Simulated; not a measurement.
Q: Coulomb parameter of the 4d shell of the silver ion Ag3+ in the model configuration [Kr] 4d6.5 5s1.5, as a second difference U = [E(n + 0.25) + E(n - 0.25) - 2 E(n)] / (0.25)^2 with all orbitals relaxed. "Bare": the charge of the atom changes with n. "Screened": the 5s shell takes up the change at fixed total charge, which measures U(4d,4d) + U(5s,5s) - 2 U(4d,5s). All-electron calculation, scalar-relativistic Kohn-Sham, BLYP, spin-unpolarised, spherical densities, finite nucleus; Fermi nuclear charge, rms radius 4.5454 fm. Program: a radial shooting solver on a logarithmic mesh with Libxc functionals. Estimate both.

A: U(bare) = 16.022 eV, U(screened by 5s) = 2.708 eV, against the Slater integral F0(4d,4d) = 20.463 eV with frozen orbitals.

Timing: 5 timed runs behind this took 0.08 s of wall time each, on one thread (processor not recorded).
